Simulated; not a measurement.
The numbers below are computed, except where a source is named.
The berkelium ion Bk63+, 34 electrons, occupied as [Ar] 3d10 4s2 4p4. Level of theory: non-relativistic Kohn-Sham, LDA (Slater exchange, Perdew-Wang correlation), spin-unpolarised, spherical densities, point nucleus; relativity is left out, which matters for an element this heavy (a radial shooting solver on a logarithmic mesh with Libxc functionals).

Normalised radial functions P(r) = r R(r), r in bohr:

```
   r/bohr * 3s, o 3d, + 4s (the largest magnitude, 2.88, reaches the edge; | marks zero, & curves that meet)
 0.001054                             o +*
  0.00134                             o +*
 0.001703                             o  +*
 0.002165                             o  + *
 0.002731                             o   + *
 0.003472                             o   +  *
 0.004413                             o    +  *
  0.00561                             o    +   *
 0.007132                             o     +   *
 0.008995                             o     +   *
  0.01143                             |o   +  *
  0.01454                             |o +  *
  0.01848                             |+&
   0.0233                         * + |  o
  0.02963                   *   +     |    o
  0.03766              *     +        |        o
  0.04788             *      +        |            o
  0.06086                  *     +    |                  o
  0.07676                            *| +                     o
  0.09758                             |         +  *             o
    0.124                             |            +          * o
   0.1577                             |       +             o    *
   0.1989                        +    |              o     *
   0.2528           +                 |      o   *
   0.3214        +                    |  o*
   0.4086               +             |&
   0.5194                        +    &
    0.655                            +&
   0.8327                             &
```

3s: eigenvalue -8608.5 eV, 2 radial nodes at r = 0.0200, 0.0777 bohr, <r> = 0.158 bohr, 90 % of the charge inside 0.229 bohr. 3d: eigenvalue -7828.1 eV, 0 radial nodes, <r> = 0.129 bohr, 90 % of the charge inside 0.197 bohr. 4s: eigenvalue -4353.6 eV, 3 radial nodes at r = 0.0198, 0.0733, 0.183 bohr, <r> = 0.302 bohr, 90 % of the charge inside 0.424 bohr.

Timing: the calculation behind this needed 0.07 s (wall time) on one thread (processor not recorded).
